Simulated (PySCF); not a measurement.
A species of formula C4H12N2OSi has this rotational fingerprint, computed with PBE0/pcSseg-1 in PySCF (dipole) on a GFN2-xTB geometry, gas phase:

| Quantity | Value |
| --- | --- |
| Rotational constants | A = 3175, B = 809.3, C = 693.6 MHz |
| Dipole components | \|μa\| = 1.74 D, \|μb\| = 0.54 D, \|μc\| = 0.30 D |
| Inertial defect | -54.97 u·Å² |
| κ | -0.91 |

Question: Which candidate fits, each taken in the one conformer that was computed?
A. `[CH2:1]=[N:2][NH:3][Si@@H:4]([CH3:5])[O:6][CH2:7][CH3:8]` with C1–N2–N3–Si4 174°, N2–N3–Si4–C5 54°, N3–Si4–O6–C7 -177°, Si4–O6–C7–C8 162°
B. `[CH3:1][CH2:2][C:3](=[O:4])[Si@H:5]([NH2:6])[NH:7][CH3:8]` with C1–C2–C3–O4 -132°, C2–C3–Si5–N6 -77°, C3–Si5–N6–H 72° and -68°, C3–Si5–N7–C8 -174°
C. `[CH3:1][CH:2]([CH3:3])[NH:4][SiH2:5][NH:6][CH:7]=[O:8]` with C1–C2–N4–Si5 -84°, C2–N4–Si5–N6 -175°, N4–Si5–N6–C7 175°, Si5–N6–C7–O8 2°
D. `[CH3:1][CH2:2][CH2:3][Si@H:4]([NH2:5])[NH:6][CH:7]=[O:8]` with C1–C2–C3–Si4 180°, C2–C3–Si4–N5 50°, C3–Si4–N5–H 59° and -166°, C3–Si4–N6–C7 175°, Si4–N6–C7–O8 -1°
E. `[CH3:1]/[CH:2]=[N:3]/[Si@@H:4]([NH2:5])[O:6][CH2:7][CH3:8]` with C2–N3–Si4–N5 -125°, N3–Si4–N5–H -63° and 68°, N3–Si4–O6–C7 -173°, Si4–O6–C7–C8 157°

Answer: A. It is C=NN[Si@@H](C)OCC, a near-prolate asymmetric top, point group C1. The candidates at the same level (rigid rotor, commonest isotopes):

```csv
SMILES,A (MHz),B (MHz),C (MHz),μa (D),μb (D),μc (D),Δ (u·Å²),point group,rotor
CC(C)N[SiH2]NC=O,5015,688.4,648.5,2.91,2.35,2.19,-55.50,C1,near-prolate asymmetric top
C=NN[Si@@H](C)OCC,3175,809.3,693.6,1.74,0.54,0.30,-54.97,C1,near-prolate asymmetric top
C/C=N/[Si@@H](N)OCC,2434,915.4,721.9,0.09,0.83,1.20,-59.71,C1,asymmetric top
CCC(=O)[Si@H](N)NC,2759,1062,841.5,0.48,2.00,0.39,-58.34,C1,asymmetric top
CCC[Si@H](N)NC=O,3629,823.8,758.3,2.65,1.15,0.04,-86.26,C1,near-prolate asymmetric top
```

`CCC[Si@H](N)NC=O` has A 14 % too high; `CCC(=O)[Si@H](N)NC` has B 31 % too high; `C/C=N/[Si@@H](N)OCC` has A 23 % too low; `CC(C)N[SiH2]NC=O` has A 58 % too high. No structure here is proved a minimum.

Time and hardware: 5 timed runs behind this (PBE0/pcSseg-1 NMR shielding; inputs of 20 atoms) took 19 to 32 s of wall time each (median 32 s), on one thread of AMD EPYC 9B45 or Arm Neoverse V2. The hosts were shared with other jobs.
